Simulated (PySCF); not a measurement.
Al(H)2(F)(HNMe2) (C₂H₉AlFN), SMILES CNC.[AlH2][F] (of its parts, which are bonded in the computed structure), neutral, multiplicity 1.

Geometry optimised at B3LYP-D3(BJ)/def2-SVP. The structure was generated by enumeration; whether it is a known compound was not checked.

All values below come from TDDFT-PBE/def2-SVPD (PySCF).

Vertical excitations. Isolated molecule, no solvent.

Computed excitation energies, oscillator strengths and character:
```json
[
 {"state": "S1", "energy (eV)": "5.51", "λ (nm)": "225", "f": "0.008", "main pairs": "HOMO→LUMO 100 %"},
 {"state": "S2", "energy (eV)": "6.26", "λ (nm)": "198", "f": "0.001", "main pairs": "HOMO→LUMO+1 99 %"},
 {"state": "S3", "energy (eV)": "6.51", "λ (nm)": "191", "f": "0.005", "main pairs": "HOMO→LUMO+2 81 %, HOMO−1→LUMO 17 %"},
 {"state": "S4", "energy (eV)": "6.59", "λ (nm)": "188", "f": "0.010", "main pairs": "HOMO−1→LUMO 80 %, HOMO→LUMO+2 17 %"},
 {"state": "S5", "energy (eV)": "6.91", "λ (nm)": "179", "f": "0.015", "main pairs": "HOMO→LUMO+3 87 %"},
 {"state": "S6", "energy (eV)": "7.10", "λ (nm)": "175", "f": "0.079", "main pairs": "HOMO→LUMO+4 85 %"},
 {"state": "S7", "energy (eV)": "7.29", "λ (nm)": "170", "f": "0.025", "main pairs": "HOMO−1→LUMO+1 96 %"},
 {"state": "S8", "energy (eV)": "7.43", "λ (nm)": "167", "f": "0.005", "main pairs": "HOMO→LUMO+5 93 %"},
 {"state": "S9", "energy (eV)": "7.54", "λ (nm)": "164", "f": "0.067", "main pairs": "HOMO−1→LUMO+2 92 %"},
 {"state": "S10", "energy (eV)": "7.57", "λ (nm)": "164", "f": "0.012", "main pairs": "HOMO−2→LUMO 93 %"},
 {"state": "T1", "energy (eV)": "5.41", "λ (nm)": "229", "f": "0", "main pairs": "HOMO→LUMO 98 %"},
 {"state": "T2", "energy (eV)": "5.99", "λ (nm)": "207", "f": "0", "main pairs": "HOMO→LUMO+1 96 %"},
 {"state": "T3", "energy (eV)": "6.34", "λ (nm)": "196", "f": "0", "main pairs": "HOMO→LUMO+2 73 %, HOMO−1→LUMO 20 %"},
 {"state": "T4", "energy (eV)": "6.36", "λ (nm)": "195", "f": "0", "main pairs": "HOMO−1→LUMO 78 %, HOMO→LUMO+2 18 %"}
]
```
Triplets are in the Tamm–Dancoff approximation, which puts them higher than full response would, so one can lie above its singlet here.
